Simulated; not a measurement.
The numbers below are computed, except where a source is named.
Species: Ba3+. Configuration: [Kr] 4d9.75 5s2 5p5 4f0.25 (fractional occupations, a model configuration).

Level of theory: scalar-relativistic Kohn-Sham, SCAN, spin-polarised, spherical densities, finite nucleus; open shells are filled with parallel spins first (spin-orbit coupling, left out, can overturn this in heavy ions); meta-GGA in the generalised Kohn-Sham scheme; Fermi nuclear charge, rms radius 4.8378 fm (a radial shooting solver on a logarithmic mesh with Libxc functionals).

Energy parts (eV):
part                      energy
total                 -221337.22
kinetic                233658.31
electron-nucleus      -534110.48
Hartree                 84496.02
exchange-correlation    -5381.07

Orbitals (lengths in bohr, moments of r in powers of bohr; r(max) is where P^2 peaks; r(90%) holds 90 % of the orbital's charge):
| orbital | occ. | eigenvalue (eV) | r(max) | r(90%) |
|---|---|---|---|---|
| 1s up | 1 | -37347.70 | 0.01642 | 0.0461 |
| 1s down | 1 | -37347.62 | 0.01642 | 0.0461 |
| 2s up | 1 | -5945.994 | 0.09277 | 0.170 |
| 2s down | 1 | -5945.865 | 0.09277 | 0.170 |
| 2p up | 3 | -5330.892 | 0.07465 | 0.157 |
| 2p down | 3 | -5330.746 | 0.07465 | 0.157 |
| 3s up | 1 | -1284.679 | 0.2658 | 0.428 |
| 3s down | 1 | -1284.530 | 0.2658 | 0.428 |
| 3p up | 3 | -1085.897 | 0.2603 | 0.434 |
| 3p down | 3 | -1085.716 | 0.2603 | 0.434 |
| 3d up | 5 | -798.0553 | 0.2154 | 0.417 |
| 3d down | 5 | -797.8312 | 0.2154 | 0.417 |
| 4s up | 1 | -276.5068 | 0.6249 | 0.967 |
| 4s down | 1 | -275.7813 | 0.6251 | 0.967 |
| 4p up | 3 | -211.9248 | 0.6531 | 1.04 |
| 4p down | 3 | -211.2057 | 0.6533 | 1.04 |
| 4d up | 5 | -117.9911 | 0.6940 | 1.20 |
| 4d down | 4.75 | -117.2267 | 0.6941 | 1.20 |
| 4f up | 0.25 | -22.6040 | 0.8001 | 2.18 |
| 5s up | 1 | -59.6941 | 1.462 | 2.30 |
| 5s down | 1 | -58.3023 | 1.455 | 2.31 |
| 5p up | 3 | -43.4108 | 1.633 | 2.62 |
| 5p down | 2 | -42.1024 | 1.639 | 2.64 |

The highest occupied level is 4f up at -22.604 eV. The electron density at the nucleus is 3.342e+05 e/bohr^3 (large components only). The density falls to 0.001 e/bohr^3 at r = 3.54 bohr. Spin moment in Bohr magnetons: 1.5. Summed over all electrons, <r^2> = 38.39 bohr^2, which gives a Langevin (diamagnetic) susceptibility term of -30.4 x 10^-6 cm^3/mol.

Empty levels of this run are not shown, since the potential may be unsettled where no density lies.

Timing: the calculation behind this took 0.4 s (wall time) on one thread (processor not recorded).
